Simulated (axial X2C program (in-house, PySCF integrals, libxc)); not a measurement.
# Ac: configurations by level of theory

Computed with an axial X2C code built on PySCF integrals, basis dyall-v3z (cores contracted in-house), spin-free (one-electron X2C) and two-component (2c, atomic mean-field Coulomb and Gaunt terms). Energies in eV from the lowest row of each column (rows without correlated energies are left out; n/a marks j-coupled starts, which PBE0 does not hold); electrons by l are Mulliken totals of the Hartree–Fock solution, and PBE0 can relax to another configuration under the same block occupation. Coupled cluster uses truncated natural virtuals with an MP2 remainder. Frozen shells in the correlated columns: 5 s, 4 p, 3 d, 1 f.

Spin-free determinants:

| electrons by l | M_S, M_L | HF | MP2 | PBE0 |
| --- | --- | --- | --- | --- |
| s14 p30 d31 f14 | 1/2, 0 | 0.05 | 0.00 | 0.00 |
| s14 p30 d31 f14 | 1/2, 1 | 0.11 | 0.03 | 0.06 |
| s13.8 p30 d31.2 f14 | 1/2, 2 | 0.00 | 0.06 | 0.06 |
| s13 p30 d32 f14 | 3/2, 3 | 0.64 | 1.12 | 0.96 |
| s13 p30 d32 f14 | 3/2, 2 | 0.60 | 1.14 | 0.83 |
| s13 p30 d32 f14 | 3/2, 0 | 0.71 | 1.24 | 0.82 |
| s13 p30 d32 f14 | 3/2, 1 | 0.91 | 1.33 | 1.03 |
| s13 p30 d32 f14 | 3/2, 1 | 1.01 | 1.41 | 1.12 |

Two-component determinants:

```tsv
electrons by l	2M_J	HF	MP2	PBE0
s14 p30 d31 f14	1	0.16	0.00	0.05
s13.8 p30 d31.2 f14	3	0.00	0.04	0.00
s14 p30 d31 f14	3	0.32	0.26	n/a
s13.8 p30 d31.2 f14	5	0.24	0.33	0.29
s13.6 p31 d30.4 f14	1	0.30	1.00	1.05
s13 p30 d32 f14	1	0.71	1.17	0.79
s13 p30 d32 f14	7	0.83	1.38	1.04
s13 p30 d32 f14	1	1.05	1.41	1.05
```

Tabulated ground level (NIST Atomic Spectra Database): J = 3/2; in such heavy atoms levels mix terms and configurations.

Single determinants need not be terms or J levels, so several rows can belong to one term; PBE0 has no current term and treats spin collinearly, and Hartree–Fock breaks spherical symmetry, which spreads rows that should be degenerate. The search is wide but not exhaustive and can miss a configuration; gaps between s and d configurations can be off by some tenths of an eV with this basis and core.

The run took 3.4 min on 1 thread of Arm Neoverse N1, with other jobs on the host.
